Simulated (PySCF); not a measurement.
A survey of 29Si NMR shifts

[PySCF 2.14.0 with density-fitted response routines: GIAO PBE0/pcSseg-1 shieldings; geometry from GFN2-xTB; no relativistic terms; no solvent; rapidly exchanging positions averaged; a single conformation]

Shieldings were converted by a linear fit to measured shifts: 29Si (scatter 8.9 ppm rms, 25.8 ppm with the 6 outliers that the fit left out vs TMS, solution or neat liquid). A few per cent of atoms miss by over 2 rms, more outside the fitted compound classes.

Task: Give the 29Si shifts of `CN([SiH3])C[SiH2]C(F)(F)F`, `CCS[SiH2]C1=CC[C@@H]1F`, `FC[C@@H]1C[C@@]12C[C@@H]2S[SiH3]`, `CSC[SiH2]C1=CC[C@H]1F`.

Result: 
```
                                                     compound                      environment  δ (ppm)
[CH3:1][N:2]([SiH3:3])[CH2:4][SiH2:5][C:6]([F:7])([F:8])[F:9]    Si3: silicon bonded to N, 3 H    -43.8
[CH3:1][N:2]([SiH3:3])[CH2:4][SiH2:5][C:6]([F:7])([F:8])[F:9]  Si5: silicon bonded to 2 C, 2 H    -57.1
                                       CCS[SiH2]C1=CC[C@@H]1F      silicon bonded to C, S, 2 H    -44.4
                             FC[C@@H]1C[C@@]12C[C@@H]2S[SiH3]         silicon bonded to S, 3 H    -52.2
                                        CSC[SiH2]C1=CC[C@H]1F       silicon bonded to 2 C, 2 H    -57.9
```

Task: Order these by 29Si shift, lowest first.
A. CS[Si@](C)(O)S
B. C[Si](C)(C)c1cpcs1
C. FC(F)CCCN[SiH3]

Result: C (-51.7 ppm, silicon bonded to N, 3 H), B (-11.6 ppm, silicon bonded to 4 C), A (10.5 ppm, silicon bonded to C, O, 2 S).

Run times: 7 timed runs behind this (PBE0/pcSseg-1 NMR shielding; inputs of 14 to 20 atoms) took 39 s to 2.2 min of wall time each (median 54 s), on one thread of various Arm Neoverse and Intel Xeon processors (where recorded). Some hosts were shared with other jobs.
